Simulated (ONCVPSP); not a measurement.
Pseudopotential generation for praseodymium: ONCV, LDA (Perdew-Wang 92), scalar-relativistic.

ONCVPSP 4.0.1 input, shortened (lines: element, Z, core and valence counts, functional; n l f; lmax; l rc ep ncon nbas qcut; lloc lpopt rc5 dvloc0; l nproj debl; icmod fcfact rcfact), LDA (Perdew-Wang 92), scalar-relativistic:

```
  Pr 59.00    9    4  -001012      upf
    1    0    2.00
    2    0    2.00
    2    1    6.00
    3    0    2.00
    3    1    6.00
    3    2   10.00
    4    0    2.00
    4    1    6.00
    4    2   10.00
    4    3    3.00
    5    0    2.00
    5    1    6.00
    6    0    2.00
    3
    0    2.05    0.00    4    8    7.50
    1    1.95    0.00    5   10    3.60
    2    1.85    0.25    4    9    5.20
    3    1.85    0.00    3    8    7.80
    2    5    1.85    0.00
    0    3    1.90
    1    3    2.00
    2    0    1.50
    3    2    3.10
    0    0.00    0.00
```

All-electron outer shells of the reference configuration (LDA (PZ), scalar-relativistic, ld1.x):

| shell | level (eV) | outermost node (bohr) | outermost maximum (bohr) |
| --- | --- | --- | --- |
| 5s | -39.13 | 0.74 | 1.35 |
| 5p | -21.54 | 0.79 | 1.53 |
| 6s | -3.59 | 1.81 | 3.80 |
| 4f | -1.43 | – | 0.69 |

Question: Does the generator finish with these settings?

Answer: No. ONCVPSP 4.0.1 stopped with "ERROR pspot: first pseudo wave function has node, program will stop": the optimised pseudo-wave of the first projector has a node, so the radial equation cannot be inverted for a potential. It happened in the s channel.

Timing: the ONCVPSP run behind this lasted 0.23 s of wall time on one thread (processor not recorded).
